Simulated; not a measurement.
Species: the lawrencium ion Lr42+. Configuration: [Kr] 4d10 4f14 5s1.

All-electron calculation, scalar-relativistic Kohn-Sham, PBEsol, spin-polarised, spherical densities, point nucleus; open shells are filled with parallel spins first (spin-orbit coupling, left out, can overturn this in heavy ions). Program: a radial shooting solver on a logarithmic mesh with Libxc functionals.

Energy parts (eV):
total: -995916.79
kinetic: 1253445.37
electron-nucleus: -2497493.88
Hartree: 262059.00
exchange-correlation: -13927.27

Orbitals (lengths in bohr, moments of r in powers of bohr; r(90%) holds 90 % of the orbital's charge):
orbital	occ.	eigenvalue (eV)	r(90%)
1s up	1	-155865.6	0.0214
1s down	1	-155864.9	0.0214
2s up	1	-31732.65	0.0751
2s down	1	-31732.24	0.0751
2p up	3	-25365.94	0.0760
2p down	3	-25365.57	0.0760
3s up	1	-9387.803	0.182
3s down	1	-9387.419	0.182
3p up	3	-7663.752	0.196
3p down	3	-7663.372	0.196
3d up	5	-6450.855	0.185
3d down	5	-6450.478	0.185
4s up	1	-3577.855	0.374
4s down	1	-3577.185	0.374
4p up	3	-3008.826	0.412
4p down	3	-3007.972	0.412
4d up	5	-2540.920	0.430
4d down	5	-2539.909	0.430
4f up	7	-2085.661	0.419
4f down	7	-2084.703	0.419
5s up	1	-1810.797	0.680
5s down	0	-1806.718	0.680

The highest occupied level is 5s up at -1810.8 eV. For comparison, the ionisation energy in NIST's Atomic Spectra Database is 1810 eV (theoretical). In exact Kohn-Sham theory the highest level is minus the ionisation energy, but local and semilocal functionals leave it too shallow, through self-interaction and a potential that decays too fast; potentials with the right tail come closer.

Run time: the run behind this took 0.25 s of wall time on one thread (processor not recorded).
